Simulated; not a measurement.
# Molecular dynamics of C2H8FNOSi

Input:

```yaml
crystal:
  periodic: [false, false, false]
  atoms:
    - { symbol: Si, position_ang: [0.004927, 0.03397, 0.072773] }
    - { symbol: O, position_ang: [-0.206969, 0.206733, 1.749056] }
    - { symbol: H, position_ang: [-1.212946, 0.181863, 1.885643] }
    - { symbol: H, position_ang: [1.433358, 0.04859, -0.1356] }
    - { symbol: "N", position_ang: [-0.705562, 1.279982, -0.947508] }
    - { symbol: C, position_ang: [-2.189502, 1.3564, -0.960346] }
    - { symbol: H, position_ang: [-2.601153, 0.336417, -1.015614] }
    - { symbol: H, position_ang: [-2.623234, 1.858528, -0.071038] }
    - { symbol: H, position_ang: [-2.531683, 1.913602, -1.848118] }
    - { symbol: C, position_ang: [-0.107104, 2.63653, -0.866072] }
    - { symbol: H, position_ang: [-0.429507, 3.239748, -1.730831] }
    - { symbol: H, position_ang: [-0.38629, 3.195973, 0.049733] }
    - { symbol: H, position_ang: [0.990142, 2.555493, -0.893963] }
    - { symbol: F, position_ang: [-0.726379, -1.347429, -0.391116] }
basis:
  gaussian: { orbitals: STO-3G }
hamiltonian:
  xc: r2scanh
md:
  timestep: 0.5
  n_steps: 300
  ensemble: nvt_nose_hoover
  temperature: 200.0
  initial_velocities: maxwell_boltzmann
  seed: 266234
  nose_hoover: { tau: 50.0, chain_length: 1 }
  masses: [{ species: H, mass: 10.0 }]
```

Run as:

```bash
$ dft run input.yaml --threads 1 --pin off --max-ram 2048MiB --backend cpu --events-out ev --progress --plain --runs-dir out
```

It starts from a relaxed structure.

Output, in part (step lines, the closing report, with atoms numbered from 0):

```
md step     0: t =     0.00 fs  T =   200.0 K  F+E_penalty+E_count = -16128.57385751 eV  E_kin = 0.310224 eV  conserved = -16128.26363351 eV  (21 SCF iters)
md step     1: t =     0.50 fs  T =   199.1 K  F+E_penalty+E_count = -16128.57244850 eV  E_kin = 0.308819 eV  conserved = -16128.26362957 eV  (20 SCF iters)
md step     2: t =     1.00 fs  T =   196.3 K  F+E_penalty+E_count = -16128.56803430 eV  E_kin = 0.304421 eV  conserved = -16128.26361388 eV  (20 SCF iters)
md step     3: t =     1.50 fs  T =   191.7 K  F+E_penalty+E_count = -16128.56087020 eV  E_kin = 0.297285 eV  conserved = -16128.26358740 eV  (20 SCF iters)
md step     4: t =     2.00 fs  T =   185.6 K  F+E_penalty+E_count = -16128.55138209 eV  E_kin = 0.287836 eV  conserved = -16128.26355206 eV  (20 SCF iters)
md step     5: t =     2.50 fs  T =   178.3 K  F+E_penalty+E_count = -16128.54013563 eV  E_kin = 0.276639 eV  conserved = -16128.26351059 eV  (20 SCF iters)
md step     6: t =     3.00 fs  T =   170.4 K  F+E_penalty+E_count = -16128.52779213 eV  E_kin = 0.264353 eV  conserved = -16128.26346647 eV  (20 SCF iters)
md step     7: t =     3.50 fs  T =   162.3 K  F+E_penalty+E_count = -16128.51505442 eV  E_kin = 0.251679 eV  conserved = -16128.26342335 eV  (20 SCF iters)
[... lines left out ...]
md step   297: t =   148.50 fs  T =   285.2 K  F+E_penalty+E_count = -16128.08926114 eV  E_kin = 0.442414 eV  conserved = -16128.26307029 eV  (20 SCF iters)
md step   298: t =   149.00 fs  T =   284.6 K  F+E_penalty+E_count = -16128.08659639 eV  E_kin = 0.441381 eV  conserved = -16128.26306507 eV  (20 SCF iters)
md step   299: t =   149.50 fs  T =   284.3 K  F+E_penalty+E_count = -16128.08463137 eV  E_kin = 0.441010 eV  conserved = -16128.26305817 eV  (20 SCF iters)
md step   300: t =   150.00 fs  T =   284.6 K  F+E_penalty+E_count = -16128.08348163 eV  E_kin = 0.441417 eV  conserved = -16128.26304994 eV  (22 SCF iters)
Total energy: -16128.08348777 eV, -592.6961361680 hartree
Atom 0 at    -0.009381     0.003354     0.005638 Å, force    -1.077168    -0.740466     0.592304 eV/Å
Atom 1 at     0.357056     0.094314     1.695760 Å, force    -1.180638     0.169173    -0.610184 eV/Å
Atom 2 at    -0.588171     0.283880     2.086022 Å, force     0.970225    -0.178861    -0.213980 eV/Å
Atom 3 at     1.291878    -0.197032    -0.642163 Å, force    -0.444718    -0.253388     0.197831 eV/Å
Atom 4 at    -0.796885     1.411510    -0.623407 Å, force    -0.159377    -0.576147    -0.135051 eV/Å
Atom 5 at    -2.112419     1.295690    -1.257205 Å, force    -0.583160     0.036081     1.129809 eV/Å
Atom 6 at    -2.519908     0.325650    -1.020924 Å, force    -0.044779    -1.166151     0.505562 eV/Å
Atom 7 at    -2.861344     1.991822    -0.854473 Å, force     0.107359     0.561664    -0.085155 eV/Å
Atom 8 at    -2.159867     1.312891    -2.336986 Å, force     0.482648     0.694184    -1.147738 eV/Å
Atom 9 at    -0.202856     2.746053    -0.528802 Å, force    -1.971253    -0.213341    -1.615123 eV/Å
Atom 10 at    -0.420107     3.277008    -1.485489 Å, force     0.295029     0.152468     0.532045 eV/Å
Atom 11 at    -0.639367     3.324495     0.298427 Å, force     0.332375     0.380157     0.282554 eV/Å
Atom 12 at     0.848642     2.597094    -0.452410 Å, force     1.655557     0.421405     0.522821 eV/Å
Atom 13 at    -1.265860    -1.117205    -0.170297 Å, force     1.617900     0.713223     0.044305 eV/Å
Dipole moment:    -0.083787     0.084589    -0.072501 e Å
```

The steps, from the saved trajectory:

```csv
time (fs),T (K),potential energy less start (eV),conserved less start (meV/atom)
0,200,0.000,0.00
5,140,0.093,0.02
10,121,0.123,0.01
15,96,0.166,0.02
20,138,0.104,0.01
25,133,0.119,0.02
30,125,0.139,0.01
35,112,0.168,0.02
40,120,0.163,0.02
45,144,0.140,0.01
50,149,0.146,0.02
55,160,0.148,0.01
60,148,0.183,0.02
65,162,0.182,0.01
70,152,0.219,0.02
75,183,0.193,0.01
80,168,0.242,0.02
85,166,0.269,0.02
90,136,0.339,0.03
95,169,0.311,0.02
100,204,0.289,0.02
105,231,0.284,0.03
110,250,0.293,0.03
115,258,0.320,0.03
120,269,0.341,0.03
125,257,0.394,0.04
130,293,0.374,0.03
135,320,0.366,0.03
140,311,0.409,0.04
145,298,0.453,0.04
150,285,0.490,0.04
```

The run went to its last step. The conserved energy stayed within 0.042 meV per atom of its start (net change 0.042 meV per atom), so the integration is sound. The mean temperature of the second half is 19 % above the set value. A run of 0.15 ps of so small a system gives no equilibrium averages. Limits of this set-up: minimal basis.

The same pairs are bonded in the first frame and the last. Pairs count as bonded within 1.25 times the sum of covalent radii (0.12 Å more for H–H).

Last frame:

```xyz
14
Properties=species:S:1:pos:R:3
Si -0.009 0.003 0.006
O 0.357 0.094 1.696
H -0.588 0.284 2.086
H 1.292 -0.197 -0.642
N -0.797 1.411 -0.623
C -2.112 1.296 -1.257
H -2.520 0.326 -1.021
H -2.861 1.992 -0.855
H -2.160 1.313 -2.337
C -0.203 2.746 -0.529
H -0.420 3.277 -1.486
H -0.639 3.325 0.298
H 0.849 2.597 -0.452
F -1.266 -1.117 -0.170
```

Time of the run: 28 min on 1 thread of Arm Neoverse V1 (shared host), peak memory 0.14 GiB.
